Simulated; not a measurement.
The iron ion Fe+, 25 electrons, occupied as [Ar] 3d6 4f1 (not the ground configuration).

Method: scalar-relativistic Kohn-Sham, SCAN, spin-polarised, spherical densities, finite nucleus; open shells are filled with parallel spins first; meta-GGA in the generalised Kohn-Sham scheme; Fermi nuclear charge, rms radius 3.7377 fm; computed with a radial shooting solver on a logarithmic mesh with Libxc functionals.

Energy parts (eV):
part                      energy
total                 -34617.667
kinetic                35033.559
electron-nucleus      -82424.546
Hartree                14290.941
exchange-correlation   -1517.621

Orbitals (lengths in bohr, moments of r in powers of bohr; <r^-3> diverges for s and p1/2):
orbital  occ.  eigenvalue (eV)    <r^-3>
1s up       1        -7038.067         -
1s down     1        -7038.079         -
2s up       1        -844.6474         -
2s down     1        -841.9851         -
2p up       3        -720.0874     480.7
2p down     3        -718.1031     482.8
3s up       1        -114.5642         -
3s down     1        -108.8801         -
3p up       3         -79.1216     59.68
3p down     3         -73.4996     58.28
3d up       5         -24.1446     5.183
3d down     1         -18.8824     4.816
4f up       1          -2.4448  0.003114

The highest occupied level is 4f up at -2.445 eV. The electron density at the nucleus is 1.519e+04 e/bohr^3 (large components only). The spin density at the nucleus is -1.156 e/bohr^3 (1s -0.006, 2s -2.848, 3s 1.697). The density falls to 0.001 e/bohr^3 at r = 3.05 bohr.

Empty levels of this run are not shown, since the potential may be unsettled where no density lies.

Cost: the calculation behind this took 0.12 s on one thread (processor not recorded).
